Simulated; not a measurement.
## Ligand exchange: C2H6 + Se(CH3)(SiH3) → SiH3(CH3) + Se(CH3)2

Species: C2H6 (ethane) `CC`, singlet; Se(CH3)(SiH3), singlet; SiH3(CH3) (methylsilane), singlet; Se(CH3)2 (dimethyl selenide), singlet. The partners trade CH3 for SiH3: C–CH3 and Se–SiH3 bonds give way to C–SiH3 and Se–CH3.

Shapes, held fixed at every level: PBE0-D4/def2-TZVP. Programs: an electronic-structure code. The zero-point and thermal change to 298 K, harmonic and unscaled (PBE0-D4/def2-TZVP), is -5.7 kJ/mol.

**Question.** Estimate ΔH(298 K) of this reaction.

**Answer.** The highest level, CCSD(T)/def2-TZVPP, gives ΔH(298 K) = +48.8 kJ/mol; the levels span +48.8 to +62.5. The column of differences is taken from that level and isn't an error. No measured value is set beside it here. Relativity is left out for Se unless named. Correlated rows may include outer-core shells of Se, which these sets cover unevenly. Core time is wall time times threads, on shared x86 and Arm servers, and rough.

| level | kind | ΔH(298 K) (kJ/mol) | less CCSD(T)/def2-TZVPP | core time (sum over the molecules) |
| --- | --- | --- | --- | --- |
| SPW92/def2-TZVPP | LDA | +52.4 | +3.6 | 9.1 s |
| PBE0-D4/def2-TZVPP | global hybrid | +54.8 | +6.0 | 22 s |
| B2PLYP/def2-TZVPP | double hybrid | +50.2 | +1.4 | 38 s |
| MP2/def2-TZVPP | perturbation theory | +49.7 | +0.9 | – |
| CCSD(T)/def2-SVP | coupled cluster or CI | +62.5 | +13.7 | 25 s |
| CCSD/def2-TZVPP | coupled cluster or CI | +49.5 | +0.7 | – |
| CCSD(T)/def2-TZVPP | coupled cluster or CI | +48.8 | 0.0 | 7.2 min |

Timing: 24 timed runs behind this (inputs of 8 to 9 atoms) needed 0.35 s to 4 min of wall time each (median 3.6 s), on 2 to 4 threads of Arm Neoverse V2 (where recorded). Of these: PBE0-D4/def2-TZVPP single point (4 runs), 0.65 to 7 s each; PBE0-D4/def2-TZVP vibrational analysis (4 runs), 18 s to 4 min each. The times give a sense of scale, and aren't a controlled comparison. Some hosts were shared, and the program was a development build.
